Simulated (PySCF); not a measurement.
The numbers are results of CAM-B3LYP-D3(BJ)/def2-TZVP run with PySCF, not measurements. Gas-phase values, no solvent. One relaxed conformer stands for a flexible species; it need not be the lowest. Delta-SCF ions had no search for a lower state. Excitations are Tamm–Dancoff values on a coarser integration grid. The basis has no diffuse functions, so Rydberg states are missing or too high.

Reference species (SMILES): `BN=C=C` (neutral, multiplicity 1).

The brightest of the four lowest singlets (TDA) is 5.83 eV and the HOMO is -8.27 eV. The vertical ionisation energy (Delta-SCF) is 9.17 eV and the T1 excitation (TDA) is 3.74 eV.

Changed species: `[H]/B=C/N=C`.

Problem. Give the shifts of the brightest of the four lowest singlets (TDA), HOMO, vertical ionisation energy (Delta-SCF) and T1 excitation (TDA).

Solution. the brightest of the four lowest singlets (TDA) decreases by 0.15 eV, to 5.68 eV; the HOMO goes up by 0.63 eV, to -7.64 eV; the vertical ionisation energy (Delta-SCF) decreases by 0.57 eV, to 8.60 eV; the T1 excitation (TDA) decreases by 1.47 eV, to 2.27 eV.
